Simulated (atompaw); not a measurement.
**An all-electron radial function and its pseudo partner (Md)**

Columns: radius, all-electron u(r) and pseudo u(r) of the 6p shell (level -26.56 eV) of mendelevium in the configuration [Xe] 4f14 5d10 5f13 6s2 6p6 6d0 7s1.5 7p0.5; LDA (PW92), scalar-relativistic, PAW (atompaw) scheme, atompaw 4.2.0.5.

```
r (bohr)  all-electron  pseudo
   0.110       -0.2154  0.0213
   0.219        0.3228  0.0825
   0.329        0.0391  0.1790
   0.438       -0.3898  0.3000
   0.548       -0.4702  0.4370
   0.658       -0.2594  0.5768
   0.767        0.0600  0.7069
   0.877        0.3717  0.8197
   0.987        0.6184  0.9067
   1.096        0.7862  0.9634
   1.206        0.8855  0.9899
   1.315        0.9283  0.9879
   1.425        0.9299  0.9619
   1.535        0.9023  0.9177
   1.644        0.8563  0.8622
   1.754        0.7985  0.7998
   1.863        0.7356  0.7356
   1.973        0.6703  0.6703
   2.083        0.6058  0.6058
   2.192        0.5445  0.5445
   2.302        0.4863  0.4863
   2.412        0.4324  0.4324
   2.521        0.3835  0.3835
   2.631        0.3386  0.3386
   2.740        0.2986  0.2986
   2.850        0.2624  0.2624
```

Question: How many radial nodes do the two functions have?

Answer: The all-electron 6p function has n − l − 1 = 4 (the table is too coarse to show those close to the nucleus); the pseudo-wave has 0, since the states of the same l below it are removed with the core.

Question: At about which radius was the pseudo-wave matched?

Answer: 1.90 bohr, where the columns begin to agree (steps of 0.11 bohr).

Question: Is the pseudo-wave norm-conserving?

Answer: No, it belongs to a PAW set: the norm inside the radius is not constrained, and the difference is carried by the augmentation charge.

Time and hardware: the atompaw run behind this needed 14 s on one thread (processor not recorded).
